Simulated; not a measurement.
Input (PBE-QIDH/def2-TZVPD):

Input:
```yaml
crystal:
  periodic: [false, false, false]
  atoms:
    - {symbol: F, position_ang: [-0.89057474, -1.27322124, -0.24797062]}
    - {symbol: As, position_ang: [0.08678798, 0.12407751, 0.02416515]}
    - {symbol: F, position_ang: [1.73539527, -0.60398716, 0.07682291]}
    - {symbol: F, position_ang: [-1.16304310, 1.42225755, 0.08254218]}
basis:
  gaussian:
    orbitals: def2-TZVPD
hamiltonian:
  xc: {name: PBE-QIDH}
magnetization: {spin_polarized: true, initial_magnetization: 2}
correlation: {electrons: outside_noble_gas}
```

End of the output:

```
WARN dft: RAYON_NUM_THREADS=1 ignored (pool sized by the plan → 1); use --threads N
Functional definition: PBE-QIDH
integrals: 0.29 GiB planned
1120 factors; integrals over basis functions are off by at most 1.1e-3 eV
mean field: 1.25 GiB planned
mean field evaluation 1: about -68955.5738 eV, gradient 3.2e1 eV
mean field evaluation 2: about -68955.6928 eV, gradient 3.2e1 eV
mean field evaluation 4: about -68959.1504 eV, gradient 2.1e0 eV
mean field evaluation 8: about -68959.2051 eV, gradient 4.6e-1 eV
mean field evaluation 16: about -68959.2074 eV, gradient 1.5e-3 eV
mean field -68959.20735054 eV, -2534.2041279027 hartree, gradient 4.2e-6 eV, S^2 2.021521; 0 other end points of the search recorded, 0 dependent functions left out
17 core orbitals not correlated
reference -68959.20736921 eV, -2534.2041285890 hartree; 14, 12 occupied and 143, 145 virtual orbitals, 1120 factors
second order -26.78212749 eV of doubles, -0.00000000 eV of singles
Total energy: -68968.13474504 eV, -2534.5322035996 hartree
```
